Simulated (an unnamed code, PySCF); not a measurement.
Te(F)(Et) (C₂H₅FTe), SMILES CC[Te]F.

Geometry optimised at PBE0-D3(BJ)/def2-SVP. The def2 effective core potentials stand for the cores of Te; spin–orbit coupling is left out. The values are those of a single conformer.

Vertical ionisation energy (IE) and electron affinity (EA) in eV. Rows of orbital energies are one-electron estimates. Where ΔSCF, EOM or ADC give a negative EA the extra electron is unbound and the value depends on the basis.

| level | IE | EA |
|---|---|---|
| −ε(HOMO), −ε(LUMO), PBE0/def2-TZVP (PySCF) | 6.17 | 2.19 |
| −ε(HOMO), −ε(LUMO), PBE/def2-TZVP (PySCF) | 5.03 | 3.07 |
| ΔSCF, PBE0/def2-SVPD (unnamed code), final states of multiplicity 2 and 2 | ___ | ___ |
| ΔSCF, PBE/def2-SVPD (unnamed code), final states of multiplicity 2 and 2 | 8.25 | 0.52 |

Fill in the missing entries. (The exact figures need the calculation; the answer reports its results.)


- ΔSCF, PBE0/def2-SVPD (unnamed code), final states of multiplicity 2 and 2, IE: 8.40
- ΔSCF, PBE0/def2-SVPD (unnamed code), final states of multiplicity 2 and 2, EA: 0.51

What vertical singlet–triplet gap does ΔSCF give with PBE0/def2-SVPD (unnamed code) and with PBE/def2-SVPD (unnamed code)? (The exact figures need the calculation; the answer reports its results.)

1.65 and 1.63 eV (triplet above singlet where positive).
